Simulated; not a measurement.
A short molecular-dynamics run on C₅H₁₄Si (`CC(C)(C)C[SiH3]`).

```yaml
crystal:
  periodic: [false, false, false]
  atoms:
    - {symbol: C, position_ang: [-0.386476, -1.943284, 0.264631]}
    - {symbol: C, position_ang: [-0.028850, -0.517341, -0.150910]}
    - {symbol: C, position_ang: [1.445471, -0.470572, -0.542404]}
    - {symbol: C, position_ang: [-0.887352, -0.120389, -1.348606]}
    - {symbol: C, position_ang: [-0.299588, 0.418621, 1.039125]}
    - {symbol: Si, position_ang: [0.038086, 2.260305, 0.859395]}
    - {symbol: H, position_ang: [0.214444, -2.264358, 1.120090]}
    - {symbol: H, position_ang: [-0.208973, -2.646355, -0.554350]}
    - {symbol: H, position_ang: [-1.440146, -2.016031, 0.548334]}
    - {symbol: H, position_ang: [1.740673, 0.523104, -0.888789]}
    - {symbol: H, position_ang: [1.651506, -1.178378, -1.349905]}
    - {symbol: H, position_ang: [2.086104, -0.732435, 0.304550]}
    - {symbol: H, position_ang: [-0.638080, 0.880110, -1.711103]}
    - {symbol: H, position_ang: [-1.950160, -0.126265, -1.090297]}
    - {symbol: H, position_ang: [-0.739668, -0.819586, -2.176134]}
    - {symbol: H, position_ang: [0.284240, 0.079017, 1.904256]}
    - {symbol: H, position_ang: [-1.350933, 0.323844, 1.339696]}
    - {symbol: H, position_ang: [-0.785199, 2.885243, -0.211245]}
    - {symbol: H, position_ang: [-0.304775, 2.926139, 2.145918]}
    - {symbol: H, position_ang: [1.467971, 2.547908, 0.563846]}
basis:
  gaussian: {orbitals: "6-31G*"}
magnetization: {spin_polarized: true, initial_magnetization: 0}
hamiltonian: {xc: {name: revPBE}, dispersion: d3bj}
md: {timestep: 1 fs, n_steps: 30, ensemble: nve, temperature: 1000, initial_velocities: maxwell_boltzmann, seed: 789}
```

```sh
$ dft run in.yaml --threads 2 --pin off --events-out ev --progress --plain --max-ram 32768MiB --backend cpu
```

```json
{"step": "0", "time (fs)": "0.0", "potential energy (eV)": "-13288.5053", "kinetic (eV)": "2.3267", "T (K)": "1000", "conserved (eV)": "-13286.1787"}
{"step": "1", "time (fs)": "1.0", "potential energy (eV)": "-13288.4004", "kinetic (eV)": "2.2266", "T (K)": "957", "conserved (eV)": "-13286.1738"}
{"step": "2", "time (fs)": "2.0", "potential energy (eV)": "-13288.1233", "kinetic (eV)": "1.9594", "T (K)": "842", "conserved (eV)": "-13286.1638"}
{"step": "3", "time (fs)": "3.0", "potential energy (eV)": "-13287.8200", "kinetic (eV)": "1.6597", "T (K)": "713", "conserved (eV)": "-13286.1603"}
{"step": "4", "time (fs)": "4.0", "potential energy (eV)": "-13287.5528", "kinetic (eV)": "1.3921", "T (K)": "598", "conserved (eV)": "-13286.1606"}
{"step": "5", "time (fs)": "5.0", "potential energy (eV)": "-13287.3218", "kinetic (eV)": "1.1625", "T (K)": "500", "conserved (eV)": "-13286.1593"}
{"step": "6", "time (fs)": "6.0", "potential energy (eV)": "-13287.1419", "kinetic (eV)": "0.9839", "T (K)": "423", "conserved (eV)": "-13286.1580"}
{"step": "7", "time (fs)": "7.0", "potential energy (eV)": "-13287.0310", "kinetic (eV)": "0.8732", "T (K)": "375", "conserved (eV)": "-13286.1577"}
{"step": "8", "time (fs)": "8.0", "potential energy (eV)": "-13286.9991", "kinetic (eV)": "0.8429", "T (K)": "362", "conserved (eV)": "-13286.1562"}
{"step": "9", "time (fs)": "9.0", "potential energy (eV)": "-13287.0709", "kinetic (eV)": "0.9148", "T (K)": "393", "conserved (eV)": "-13286.1561"}
{"step": "10", "time (fs)": "10.0", "potential energy (eV)": "-13287.2389", "kinetic (eV)": "1.0749", "T (K)": "462", "conserved (eV)": "-13286.1640"}
{"step": "11", "time (fs)": "11.0", "potential energy (eV)": "-13287.3877", "kinetic (eV)": "1.2155", "T (K)": "522", "conserved (eV)": "-13286.1722"}
{"step": "12", "time (fs)": "12.0", "potential energy (eV)": "-13287.4026", "kinetic (eV)": "1.2329", "T (K)": "530", "conserved (eV)": "-13286.1697"}
{"step": "13", "time (fs)": "13.0", "potential energy (eV)": "-13287.3197", "kinetic (eV)": "1.1583", "T (K)": "498", "conserved (eV)": "-13286.1613"}
{"step": "14", "time (fs)": "14.0", "potential energy (eV)": "-13287.2569", "kinetic (eV)": "1.0972", "T (K)": "472", "conserved (eV)": "-13286.1597"}
{"step": "15", "time (fs)": "15.0", "potential energy (eV)": "-13287.2441", "kinetic (eV)": "1.0806", "T (K)": "464", "conserved (eV)": "-13286.1636"}
{"step": "16", "time (fs)": "16.0", "potential energy (eV)": "-13287.2295", "kinetic (eV)": "1.0645", "T (K)": "458", "conserved (eV)": "-13286.1650"}
{"step": "17", "time (fs)": "17.0", "potential energy (eV)": "-13287.1866", "kinetic (eV)": "1.0222", "T (K)": "439", "conserved (eV)": "-13286.1643"}
{"step": "18", "time (fs)": "18.0", "potential energy (eV)": "-13287.1222", "kinetic (eV)": "0.9586", "T (K)": "412", "conserved (eV)": "-13286.1636"}
{"step": "19", "time (fs)": "19.0", "potential energy (eV)": "-13287.0543", "kinetic (eV)": "0.8938", "T (K)": "384", "conserved (eV)": "-13286.1605"}
{"step": "20", "time (fs)": "20.0", "potential energy (eV)": "-13287.0362", "kinetic (eV)": "0.8797", "T (K)": "378", "conserved (eV)": "-13286.1565"}
{"step": "21", "time (fs)": "21.0", "potential energy (eV)": "-13287.1213", "kinetic (eV)": "0.9598", "T (K)": "413", "conserved (eV)": "-13286.1615"}
{"step": "22", "time (fs)": "22.0", "potential energy (eV)": "-13287.2364", "kinetic (eV)": "1.0655", "T (K)": "458", "conserved (eV)": "-13286.1709"}
{"step": "23", "time (fs)": "23.0", "potential energy (eV)": "-13287.2536", "kinetic (eV)": "1.0847", "T (K)": "466", "conserved (eV)": "-13286.1689"}
{"step": "24", "time (fs)": "24.0", "potential energy (eV)": "-13287.1970", "kinetic (eV)": "1.0357", "T (K)": "445", "conserved (eV)": "-13286.1613"}
{"step": "25", "time (fs)": "25.0", "potential energy (eV)": "-13287.1682", "kinetic (eV)": "1.0061", "T (K)": "432", "conserved (eV)": "-13286.1621"}
{"step": "26", "time (fs)": "26.0", "potential energy (eV)": "-13287.1638", "kinetic (eV)": "0.9989", "T (K)": "429", "conserved (eV)": "-13286.1649"}
{"step": "27", "time (fs)": "27.0", "potential energy (eV)": "-13287.1433", "kinetic (eV)": "0.9804", "T (K)": "421", "conserved (eV)": "-13286.1629"}
{"step": "28", "time (fs)": "28.0", "potential energy (eV)": "-13287.1284", "kinetic (eV)": "0.9681", "T (K)": "416", "conserved (eV)": "-13286.1602"}
{"step": "29", "time (fs)": "29.0", "potential energy (eV)": "-13287.1563", "kinetic (eV)": "0.9961", "T (K)": "428", "conserved (eV)": "-13286.1603"}
{"step": "30", "time (fs)": "30.0", "potential energy (eV)": "-13287.2330", "kinetic (eV)": "1.0727", "T (K)": "461", "conserved (eV)": "-13286.1603"}
```

Velocities are drawn at the set temperature; a run this short doesn't reach equilibrium.

Frames (Å, forces in eV/Å):

```xyz
20
time=0.0 fs
C    -0.386   -1.943    0.265   -0.042   -0.144    0.059
C    -0.029   -0.517   -0.151    0.013    0.046   -0.019
C     1.445   -0.471   -0.542    0.160    0.012   -0.042
C    -0.887   -0.120   -1.349   -0.092    0.050   -0.129
C    -0.300    0.419    1.039   -0.035    0.028    0.114
Si    0.038    2.260    0.859    0.040    0.151   -0.051
H     0.214   -2.264    1.120    0.200   -0.126    0.292
H    -0.209   -2.646   -0.554    0.056   -0.248   -0.269
H    -1.440   -2.016    0.548   -0.360   -0.042    0.099
H     1.741    0.523   -0.889    0.103    0.320   -0.120
H     1.652   -1.178   -1.350    0.084   -0.238   -0.275
H     2.086   -0.732    0.305    0.225   -0.084    0.282
H    -0.638    0.880   -1.711    0.079    0.324   -0.129
H    -1.950   -0.126   -1.090   -0.362    0.004    0.079
H    -0.740   -0.820   -2.176    0.041   -0.232   -0.290
H     0.284    0.079    1.904    0.176   -0.118    0.281
H    -1.351    0.324    1.340   -0.333   -0.041    0.105
H    -0.785    2.885   -0.211   -0.137    0.128   -0.172
H    -0.305    2.926    2.146   -0.058    0.139    0.228
H     1.468    2.548    0.564    0.241    0.072   -0.042
20
time=3.0 fs
C    -0.381   -1.941    0.282    0.076   -1.193   -0.346
C    -0.018   -0.512   -0.206   -1.094   -0.476    1.658
C     1.492   -0.476   -0.532   -1.258    0.793   -1.628
C    -0.949   -0.126   -1.357    1.592   -0.991   -1.288
C    -0.309    0.426    1.052   -0.983   -0.250   -0.506
Si    0.041    2.254    0.877    1.007    1.210   -0.145
H     0.302   -2.205    1.115   -0.215   -0.210   -0.035
H    -0.267   -2.726   -0.518    0.431    0.554    0.193
H    -1.431   -2.154    0.601    0.288    0.831    0.159
H     1.759    0.523   -0.977    0.204   -0.591    0.727
H     1.724   -1.214   -1.298   -0.011   -0.389   -0.520
H     2.043   -0.793    0.325    0.869    0.265    1.066
H    -0.623    0.835   -1.659    0.253    1.797   -0.571
H    -2.008   -0.001   -1.067    0.076   -0.756   -0.330
H    -0.630   -0.754   -2.295   -1.385    0.474    1.429
H     0.243    0.042    1.929   -0.242   -0.058    0.092
H    -1.435    0.432    1.259    1.047   -0.425    0.086
H    -0.705    2.911   -0.212   -0.487    0.005   -0.459
H    -0.427    3.082    2.092    0.475   -0.483   -0.258
H     1.499    2.551    0.408   -0.642   -0.107    0.674
20
time=6.0 fs
C    -0.375   -1.947    0.298    0.485   -1.169   -0.146
C    -0.014   -0.511   -0.250   -1.448   -0.784    2.738
C     1.531   -0.478   -0.531   -0.895   -1.327   -0.571
C    -0.998   -0.136   -1.373    2.962    2.638   -1.033
C    -0.324    0.432    1.061   -0.321   -0.465   -0.890
Si    0.046    2.251    0.895    0.811    2.000   -0.930
H     0.372   -2.163    1.108   -0.554   -0.257   -0.276
H    -0.289   -2.764   -0.469    0.617    0.560   -0.029
H    -1.402   -2.224    0.667    0.386    1.234    0.144
H     1.796    0.484   -1.009    0.432   -0.034    0.678
H     1.794   -1.275   -1.284   -0.279    0.414    0.286
H     2.061   -0.827    0.414   -0.227    1.084   -0.865
H    -0.598    0.912   -1.646   -0.842   -0.675    0.115
H    -2.059    0.062   -1.071    0.554   -1.008   -0.493
H    -0.632   -0.657   -2.307   -1.499   -0.314    0.574
H     0.181    0.001    1.960   -0.481    0.134   -0.294
H    -1.442    0.504    1.187    0.548   -0.688    0.323
H    -0.663    2.935   -0.248   -0.371   -0.384   -0.085
H    -0.510    3.199    2.019    0.766   -0.835   -0.289
H     1.481    2.545    0.307   -0.643   -0.123    1.041
20
time=9.0 fs
C    -0.365   -1.961    0.312    0.962    0.235   -0.354
C    -0.020   -0.515   -0.274   -1.081   -0.757    2.923
C     1.562   -0.488   -0.534   -1.530   -1.745    0.113
C    -1.028   -0.128   -1.396    2.918    3.977    1.398
C    -0.341    0.434    1.064    0.898   -0.487   -1.484
Si    0.053    2.254    0.909   -0.016    1.721   -1.676
H     0.400   -2.144    1.083   -0.073   -0.324    0.225
H    -0.260   -2.758   -0.427    0.382   -0.162   -0.626
H    -1.346   -2.192    0.745   -0.370    0.861    0.171
H     1.869    0.443   -0.986    0.420    0.716    0.133
H     1.843   -1.307   -1.251   -0.243    0.375    0.244
H     2.067   -0.775    0.444   -0.309    0.789   -0.919
H    -0.637    0.948   -1.629   -0.895   -1.024    0.062
H    -2.071    0.042   -1.113   -0.147   -0.770   -0.008
H    -0.752   -0.594   -2.286   -0.351   -1.667   -1.914
H     0.083   -0.031    1.970   -0.104    0.030   -0.062
H    -1.411    0.519    1.141   -1.119   -0.567    0.391
H    -0.652    2.928   -0.291   -0.195   -0.637    0.298
H    -0.529    3.247    1.925    0.655   -0.607    0.211
H     1.412    2.530    0.293    0.197    0.040    0.872
20
time=12.0 fs
C    -0.348   -1.974    0.323    0.722    0.779   -0.706
C    -0.034   -0.524   -0.278   -0.217   -0.447    2.289
C     1.582   -0.509   -0.538   -2.331    1.080   -0.801
C    -1.036   -0.095   -1.411    1.824   -0.668   -0.379
C    -0.354    0.434    1.057   -0.404   -0.420   -1.430
Si    0.061    2.262    0.919   -0.961    0.390   -2.016
H     0.421   -2.151    1.075    0.283   -0.215    0.455
H    -0.202   -2.761   -0.430   -0.265   -0.091   -0.230
H    -1.315   -2.088    0.835   -0.246    0.209   -0.298
H     1.972    0.450   -0.948   -0.373   -0.239    0.024
H     1.872   -1.313   -1.202    0.095   -0.500   -0.479
H     2.054   -0.660    0.410    0.460   -0.206    1.025
H    -0.746    0.913   -1.612    0.123    1.285   -0.609
H    -2.093   -0.044   -1.155   -0.322   -0.438    0.525
H    -0.912   -0.648   -2.382   -0.020    0.005    0.700
H    -0.024   -0.060    1.975    0.348   -0.072    0.142
H    -1.455    0.486    1.127   -0.166   -0.300    0.102
H    -0.659    2.867   -0.311   -0.105   -0.536    0.321
H    -0.495    3.247    1.852    0.176    0.126    1.026
H     1.364    2.519    0.351    1.379    0.258    0.339
20
time=15.0 fs
C    -0.327   -1.981    0.330    0.406    0.693   -0.170
C    -0.049   -0.536   -0.265    0.833    0.303    1.113
C     1.587   -0.523   -0.547   -1.386    1.536    0.295
C    -1.032   -0.065   -1.429   -0.587   -2.629   -0.803
C    -0.369    0.429    1.039   -1.432   -0.808   -0.389
Si    0.066    2.271    0.922   -0.570   -0.356   -1.923
H     0.459   -2.176    1.099   -0.244    0.078   -0.210
H    -0.165   -2.769   -0.452   -0.743    0.287    0.427
H    -1.301   -1.967    0.898    0.409   -0.515   -0.884
H     2.046    0.443   -0.910   -0.893   -0.537   -0.402
H     1.907   -1.353   -1.186   -0.011   -0.144   -0.061
H     2.069   -0.558    0.441   -0.058   -0.682    0.228
H    -0.852    0.971   -1.641    0.198    0.802   -0.486
H    -2.130   -0.166   -1.157    0.934    0.191    0.474
H    -1.068   -0.709   -2.436    0.900    1.129    1.809
H    -0.103   -0.093    1.987    0.493    0.238   -0.351
H    -1.514    0.428    1.122    0.968    0.096   -0.181
H    -0.676    2.763   -0.306   -0.074   -0.108    0.057
H    -0.443    3.254    1.862   -0.053    0.291    1.138
H     1.423    2.528    0.442    0.908    0.134    0.317
20
time=18.0 fs
C    -0.302   -1.983    0.336    0.165    1.053    0.037
C    -0.059   -0.546   -0.244    1.728    1.087   -0.232
C     1.581   -0.528   -0.553   -0.673    0.085    1.711
C    -1.032   -0.052   -1.450   -0.907   -0.178    0.936
C    -0.393    0.419    1.019   -0.366   -0.769    0.158
Si    0.069    2.280    0.920    0.514   -0.090   -0.793
H     0.480   -2.195    1.110   -0.298    0.184   -0.380
H    -0.188   -2.758   -0.444   -0.642   -0.052    0.152
H    -1.260   -1.888    0.892   -0.067   -0.960   -0.520
H     2.048    0.397   -0.908   -0.585    0.367   -0.874
H     1.938   -1.402   -1.173   -0.410    0.647    0.576
H     2.080   -0.514    0.491   -0.634   -0.818   -1.091
H    -0.941    1.083   -1.707    0.009   -1.998    0.369
H    -2.099   -0.270   -1.116    0.700    0.843    0.463
H    -1.150   -0.685   -2.353    1.372    0.123   -0.220
H    -0.140   -0.106    1.972    0.609    0.308   -0.360
H    -1.504    0.378    1.103    0.059    0.369   -0.219
H    -0.699    2.650   -0.296   -0.064    0.438   -0.252
H    -0.394    3.279    1.962    0.131   -0.471    0.146
H     1.553    2.547    0.561   -0.642   -0.167    0.393
20
time=21.0 fs
C    -0.276   -1.977    0.341   -0.543    1.105   -0.767
C    -0.056   -0.549   -0.225    2.061    1.463   -1.329
C     1.570   -0.531   -0.547   -1.206    0.358    1.193
C    -1.037   -0.041   -1.465    0.100   -0.118    3.269
C    -0.419    0.404    0.999    1.179   -0.020    0.001
Si    0.074    2.288    0.915    0.790   -0.157    0.195
H     0.481   -2.201    1.093    0.324   -0.030    0.208
H    -0.264   -2.752   -0.424   -0.162   -0.346   -0.300
H    -1.229   -1.887    0.845   -0.863   -0.803    0.320
H     1.999    0.377   -0.975   -0.380    0.419   -0.580
H     1.938   -1.406   -1.120   -0.376    0.104    0.067
H     2.044   -0.536    0.461   -0.027   -0.404   -0.204
H    -1.025    1.049   -1.747    0.336   -0.943    0.425
H    -2.014   -0.308   -1.037   -0.564    0.722    0.319
H    -1.120   -0.660   -2.297    0.998   -1.352   -2.237
H    -0.125   -0.096    1.931    0.540    0.034    0.233
H    -1.493    0.358    1.066   -1.133    0.336   -0.018
H    -0.727    2.574   -0.305    0.121    0.779   -0.203
H    -0.334    3.266    2.077    0.088   -0.865   -0.652
H     1.634    2.554    0.711   -1.284   -0.281    0.060
20
time=24.0 fs
C    -0.255   -1.964    0.341   -2.047   -0.051   -0.971
C    -0.039   -0.541   -0.215    1.373    1.269   -1.667
C     1.550   -0.530   -0.535   -1.707    1.724   -0.734
C    -1.041   -0.036   -1.458    0.696   -5.286    1.336
C    -0.439    0.389    0.980    0.528    0.660    0.391
Si    0.081    2.296    0.911    0.123   -0.777    0.327
H     0.503   -2.208    1.089    0.169   -0.112    0.117
H    -0.353   -2.768   -0.423    0.515    0.254    0.017
H    -1.257   -1.954    0.818    0.134   -0.274    0.308
H     1.915    0.386   -1.087   -0.358   -0.572    0.507
H     1.906   -1.402   -1.062   -0.211   -0.672   -0.681
H     2.010   -0.591    0.422    0.904    0.256    1.293
H    -1.082    0.956   -1.758    0.561    2.384   -0.333
H    -1.970   -0.286   -0.935   -0.767    0.165   -0.478
H    -1.006   -0.718   -2.385    0.236    0.761    1.095
H    -0.067   -0.080    1.905    0.002    0.055    0.219
H    -1.556    0.365    1.028    0.391    0.143    0.195
H    -0.743    2.563   -0.329    0.435    0.865    0.137
H    -0.269    3.184    2.141   -0.243   -0.591   -0.673
H     1.611    2.537    0.866   -0.734   -0.202   -0.407
20
time=27.0 fs
C    -0.248   -1.952    0.335   -2.231   -1.043   -0.219
C    -0.012   -0.524   -0.217   -0.357    0.535   -1.058
C     1.519   -0.519   -0.525   -0.228    0.127   -0.038
C    -1.041   -0.062   -1.442    0.929   -2.020    0.137
C    -0.454    0.379    0.963    0.665    1.254    0.888
Si    0.088    2.301    0.907   -1.155   -1.750   -0.232
H     0.537   -2.223    1.091   -0.503    0.068   -0.520
H    -0.398   -2.766   -0.424    0.939    0.437   -0.037
H    -1.276   -2.043    0.817    0.892    0.416    0.143
H     1.805    0.355   -1.161    0.245   -0.231    0.704
H     1.852   -1.443   -1.054   -0.471    0.284   -0.183
H     2.038   -0.625    0.464    0.078    0.766   -0.559
H    -1.091    1.009   -1.781    0.689   -0.613    0.556
H    -1.987   -0.249   -0.873   -0.099   -0.206   -1.217
H    -0.873   -0.727   -2.401   -0.635    0.946    1.715
H    -0.010   -0.059    1.895   -0.555    0.207   -0.161
H    -1.593    0.384    1.006    1.101   -0.116    0.323
H    -0.723    2.625   -0.343    0.575    0.790    0.334
H    -0.226    3.053    2.152   -0.709    0.141    0.112
H     1.533    2.504    0.986    0.830    0.008   -0.689
20
time=30.0 fs
C    -0.256   -1.946    0.326   -1.040   -0.584   -0.166
C     0.011   -0.503   -0.226   -2.594   -0.349    0.276
C     1.486   -0.507   -0.516    0.875   -1.313    0.275
C    -1.034   -0.103   -1.423    1.069    1.822    1.769
C    -0.463    0.377    0.953    2.125    1.785    0.471
Si    0.092    2.301    0.903   -1.248   -2.080   -0.392
H     0.534   -2.233    1.054   -0.171    0.060   -0.271
H    -0.368   -2.731   -0.433    0.731   -0.095   -0.598
H    -1.230   -2.099    0.832   -0.006    0.660    0.329
H     1.717    0.309   -1.182    0.857    0.837   -0.031
H     1.761   -1.463   -1.062   -0.266    0.757    0.194
H     2.077   -0.597    0.470   -0.489    0.733   -1.271
H    -1.042    1.030   -1.763    0.519   -1.805    0.846
H    -2.015   -0.229   -0.910    0.083   -0.513   -1.003
H    -0.787   -0.668   -2.292   -0.454   -0.978   -1.022
H     0.005   -0.022    1.877   -0.448    0.035    0.129
H    -1.551    0.395    1.011   -0.351   -0.227    0.303
H    -0.655    2.755   -0.330    0.436    0.619    0.221
H    -0.242    2.933    2.171   -0.860    0.549    0.614
H     1.519    2.470    1.049    1.233    0.087   -0.671
```

Run time 2.2 min (2 threads of an AMD EPYC 7R13 on a shared host); peak host memory 0.8 GiB.
